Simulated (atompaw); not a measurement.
## plutonium: one change to a PAW (atompaw) potential, before and after

atompaw 4.2.0.5 input, output lines left out:

```
Pu 94
GGA-PBESOL scalarrelativistic loggrid 2001 logderivrange -6 5 276
7 7 6 5 0 0
7 1 0
6 2 0
5 3 6
0 0 0
c
c
c
c
c
v
v
c
c
c
c
v
v
c
c
c
v
c
v
3
3.00 2.70 2.20 1.80
n
n
y
1.3
n
y
0.55
n
bloechl besselshape
bessel
```

Change: local potential bessel scheme, radius 1.64 bohr.

Cutoffs: the cutoffs (Ry, on a coarse ladder) from which the occupation-weighted sum of valence levels, in a spherical-Bessel basis at the reference potential, stays within 10 and 1 mRy of its value at 400 Ry; they do not see the model core or the augmentation charge, which bear on the density cutoff.

Task: What does the change do?

Result: The potential gets harder (25 Ry and 35 Ry → 35 Ry and 40 Ry); the range in which the s phases agree narrows (upper end 3.4 → 1.8); the range in which the d phases agree narrows (upper end at the end of the scan → 3.3); neither file shows a bound ghost.

| quantity | base | changed |
| --- | --- | --- |
| cutoff, loose | 25 Ry | 35 Ry |
| cutoff, tight | 35 Ry | 40 Ry |
| loose cutoff by channel (10 mRy a level) | s 10 Ry, p 12 Ry, f 21 Ry | s 15 Ry, p 15 Ry, f 25 Ry |
| bound ghosts | none | none |
| s: phases at 3.01 bohr within 0.05 rad from the reference energy up to (Ry; the scan ends near 5) | 3.4 | 1.8 |
| p: phases at 3.01 bohr within 0.05 rad from the reference energy up to (Ry; the scan ends near 5) | to the end of the scan | 4.0 |
| d: phases at 3.01 bohr within 0.05 rad from the reference energy up to (Ry; the scan ends near 5) | to the end of the scan | 3.3 |
| f: phases at 3.01 bohr within 0.05 rad from the reference energy up to (Ry; the scan ends near 5) | 1.8 | 4.8 |
| lowest overlap eigenvalue by channel | s 0.42, p 0.59, d 0.80, f 1.00 | s 0.33, p 0.54, d 0.65, f 1.00 |

 The cutoffs see the waves, projectors and local potential, not the compensation charge or the core.

Of two timed runs behind this, the shorter needed 16 s of wall time and the longer 22 s, on one thread (processor not recorded).
